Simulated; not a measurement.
The first iterations of a band of BCl2F + H2 (6 atoms, charge 0, multiplicity 1).

Theory: RKS revPBE-D4/def2-SVP.

```
movable images  : 5
climbing image  : yes
spring          : 5.0 eV/Å²
optimiser       : quadratic models (default)
start path      : through a guess of the saddle point
force threshold : 0.05 eV/Å
iteration limit : 60
end points      : relaxed
```

First end point:

```xyz
6
Properties=species:S:1:pos:R:3
B -0.007 0.523 -0.076
F -0.009 0.831 1.216
Cl 1.528 0.352 -0.919
Cl -1.539 0.298 -0.911
H 0.075 -2.447 0.805
H 0.063 -2.083 1.479
```

Last end point:

```xyz
6
Properties=species:S:1:pos:R:3
B 0.017 -0.488 -0.515
F 0.016 -0.015 2.026
Cl 1.526 0.306 -0.932
Cl -1.528 0.239 -0.920
H 0.044 -1.618 -0.076
H 0.037 -0.950 2.010
```

| iteration | highest image above the first end (eV) | largest band force component (eV/Å) |
| --- | --- | --- |
| 1 | 3.140 | 4.304 |
| 2 | 1.972 | 2.282 |
| 3 | 1.782 | 6.012 |
| 4 | 1.856 | 3.518 |
| 5 | 1.848 | 0.714 |
| 6 | 1.850 | 3.039 |
| 7 | 1.830 | 1.611 |
| 8 | 1.831 | 1.138 |
| 9 | 1.833 | 1.918 |
| 10 | 1.825 | 0.752 |
| 11 | 1.849 | 2.024 |
| 12 | 1.817 | 0.591 |

Question: Does the band converge within its limit, and where does its top end?

Answer: The forces met the threshold. It ended after 37 iterations with the highest image 1.860 eV above the first end. A vibrational analysis at the climbing image gives one clearly imaginary mode, 977i cm⁻¹: a first-order saddle point. The orbitals stay closed-shell, which can raise the energy where a bond breaks towards radicals; this wasn't checked here.

The run took 4.5 min on 1 thread of Arm Neoverse V2, on a shared host, peak memory 0.12 GiB.
